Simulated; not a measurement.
Trial structure: GeH3, start shape: trigonal planar.

```xyz
4

Ge     0.0000     0.0000     0.0000
H      1.4656     0.0000     0.0000
H     -0.7328     1.2692     0.0000
H     -0.7328    -1.2692     0.0000
```
Charge 0, spin multiplicity 2.

Q: What does the optimisation end at, by frozen-core CCSD(T)/def2-TZVP, unrestricted as run?

A: After 4 energy evaluations the energy has fallen by 7.57 kJ/mol and the intended bonds are there, in a shape that is trigonal planar. The end point (D3h): first-order saddle, 683i cm⁻¹. The lowest imaginary mode moves mainly H2, H3, H4. The symmetry of the start probably held the run here.
Followed downhill from there, the structure relaxes by a further 20.48 kJ/mol and now the bonds are those of the previous point, in a shape that is pyramidal, angles summing to 334° (now against before: sorted bond angles differing by up to 9°). The end point (C3v): minimum.

Final geometry:
```xyz
4

Ge     0.0000     0.0000     0.1993
H      1.4641     0.0000    -0.2636
H     -0.7321     1.2680    -0.2636
H     -0.7321    -1.2680    -0.2636
```

At the end point <S²> of the reference = 0.75. Bonds are judged by distance (1.2 times the sum of covalent radii, 1.32 for bridging hydrogen, 1.5 where pieces are held stiffly; atoms across a flat four-ring of two O, N, S or halogen bridges, and doubly bridged s-block atoms, are not joined).
